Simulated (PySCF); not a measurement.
## Electron correlation in Am⁸²⁺ (americium, charge +82)

[Ne] 3s2 3p1, 2P determinant. Computed with PySCF 2.14 in an uncontracted even-tempered set (16 s from 30 bohr⁻², ratio 2.5; 13 p from 38 bohr⁻², ratio 2.5; 4 d from 140 bohr⁻², ratio 2.7; 4 f from 220 bohr⁻², ratio 2.7), with scalar relativity by spin-free X2C-1e. Frozen: 1s2; 11 electrons correlated; the 18 highest virtual orbitals of each spin left out.

| level | correlation energy (mhartree) |
| --- | --- |
| CCSD | -543.23 |
| (T) | -0.18 |
| CCSD(T) | -543.41 |

Diagnostics: T1 = 0.00012, D1 = 0.0005, largest double amplitude 0.016.

Q: Is a single reference adequate?

A: Yes, within this model without spin-orbit coupling: T1 lies below 0.03 and no double amplitude reaches 0.07.

At this charge the one-electron X2C treatment keeps the bare 1/r₁₂, with no two-electron picture change or Breit term. The effect here is smaller than on the frozen 1s shell; and a scalar Hamiltonian misses the large spin-orbit splitting of the p shells.
